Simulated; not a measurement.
Exchange energies: the exact (Fock) value of the Kohn-Sham orbitals and density-functional approximations, in hartree. Species: Sn4+ [Kr] 4d10; P3+ [Ne] 3s2; Be [He] 2s2; Cr+ [Ar] 3d5. Method: non-relativistic Kohn-Sham, LDA (Slater exchange, Perdew-Wang correlation), spin-polarised, spherical densities, point nucleus; computed with a radial shooting solver on a logarithmic mesh with Libxc functionals. Every spin shell is full or empty, so the densities are truly spherical. Functionals are evaluated on that one density, not self-consistently.

| functional | Sn4+ | P3+ | Be | Cr+ |
|---|---|---|---|---|
| exact | -157.700 | -21.5798 | -2.63650 | -47.4894 |
| LDA | -149.96 | -19.804 | -2.2903 | -44.396 |
| PW86 | -157.31 | -21.722 | -2.6566 | -47.729 |
| OPTX | -159.63 | -21.588 | -2.6375 | -47.783 |
| WC | -156.27 | -21.235 | -2.5556 | -46.995 |
| SOGGA | -154.04 | -20.806 | -2.4913 | -46.150 |
| G96 | -158.20 | -21.610 | -2.6318 | -47.694 |
| revTPSS | -156.21 | -21.501 | -2.6446 | -47.277 |
| TASK | -154.21 | -20.918 | -2.5810 | -46.211 |

Cost: 4 timed runs behind this took 0.12 to 0.28 s of wall time each, on one thread (processor not recorded).
